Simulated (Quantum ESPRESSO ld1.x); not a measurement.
Task: Bk+, configuration [Xe] 4f14 5d10 5f9 6s1.75 6p6 7s1.25 (fractional occupations, a model configuration). All-electron calculation, scalar-relativistic Kohn-Sham, exchange-only B88, spin-unpolarised, spherical densities, point nucleus. Program: ld1.x of Quantum ESPRESSO 7.5. Some entries of the table are withheld. Estimate them.

| orbital | occ. | eigenvalue (hartree) | <r^2> (bohr^2) | <r> (bohr) |
|---|---|---|---|---|
| 1s | 2 | -4865.23 | 0.0002237 | 0.01257 |
| 2s | 2 | -928.744 | 0.003321 | 0.05275 |
| 2p | 6 | -755.131 | 0.003069 | 0.04999 |
| 3s | 2 | -238.574 | 0.02130 | 0.1363 |
| 3p | 6 | -191.034 | 0.02340 | 0.1419 |
| 3d | 10 | -153.416 | 0.01958 | 0.1295 |
| 4s | 2 | -62.7894 | 0.09720 | (1) |
| 4p | 6 | -47.3138 | 0.1154 | 0.3188 |
| 4d | 10 | -33.0007 | 0.1250 | 0.3298 |
| 4f | 14 | (2) | 0.1203 | (3) |
| 5s | 2 | -14.4220 | 0.4030 | 0.6005 |
| 5p | 6 | -9.51772 | 0.5183 | 0.6796 |
| 5d | 10 | -4.70450 | 0.7074 | 0.7893 |
| 6s | 1.75 | -2.24563 | 1.965 | 1.326 |
| 6p | 6 | -1.11046 | 3.175 | 1.677 |
| 5f | 9 | -0.37294 | 1.896 | 1.230 |
| 7s | 1.25 | -0.33091 | 14.75 | 3.621 |
| 6d | 0 | -0.23185 | 11.00 | 3.040 |
| 7p | 0 | -0.17934 | 29.38 | 5.106 |
| 6f | 0 | -0.04020 | 168.8 | 12.15 |

Result: 
(1) 4s <r> (bohr): 0.2935
(2) 4f eigenvalue (hartree): -18.2501
(3) 4f <r> (bohr): 0.3215

Cost: the run behind this took 1.4 s of wall time on one thread (processor not recorded).
